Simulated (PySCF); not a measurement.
**Computed properties of Ga2(mu-F)2(F)4 (F6Ga2), SMILES [F][Ga]([F])[F].[F][Ga]([F])[F] (of the two monomers; the molecule is their bridged dimer), neutral, multiplicity 1**

Ga2(mu-F)2(F)4 (F6Ga2), SMILES [F][Ga]([F])[F].[Ga]([F])([F])[F] (of the two monomers; the molecule is their bridged dimer), neutral, multiplicity 1. Geometry optimised at B3LYP-D3(BJ)/def2-SVP. The isomer is the one that the SMILES or the coordinates give; other isomers of the formula were not compared. One conformer was computed; it need not be the lowest. All values are computed for the isolated molecule unless a solvent is named; none is compared with measurement here.

**Structure.** The optimised structure has D2h symmetry. All 18 harmonic modes at B3LYP-D3(BJ)/def2-SVP (PySCF) are real, so it is a minimum.

**Vibrations.** The strongest infrared lines (harmonic, unscaled, degenerate partners summed) lie at 499 cm⁻¹ (205 km/mol, F 83 %, Ga 17 %), 787 cm⁻¹ (144 km/mol, F 69 %, Ga 31 %), 462 cm⁻¹ (108 km/mol, F 74 %, Ga 26 %). The softest mode is at 46 cm⁻¹ and the zero-point energy is 9.2 kcal/mol.

**Electronic structure.** CAM-B3LYP/def2-TZVP (PySCF) places the frontier levels at -13.50 and -1.71 eV, a gap of 11.79 eV, and gives a dipole moment of 0.00 D. PBE/def2-TZVP (PySCF) at the same geometry gives -9.78 and -3.64 eV, so its gap is 5.65 eV narrower. An orbital gap is neither the optical nor the fundamental gap.

**Excitations.** TDA-PBE0/def2-SVPD (PySCF) has S1 at 7.75 eV (160 nm, f = 0.000, dark); the most intense of the 6 singlets computed lies at 7.97 eV (f = 0.16). T1 (TDA) is at 7.34 eV, 0.41 eV under S1. TDA-PBE/def2-SVPD (PySCF) puts S1 at 6.21 eV. No vertical singlet excitation falls in the visible range (under 3.1 eV).

**NMR.** GIAO shifts at HF/pcSseg-1 (PySCF) (non-relativistic, atoms alike by connectivity averaged): ¹⁹F from -200.7 to -171.3 ppm against CFCl3.
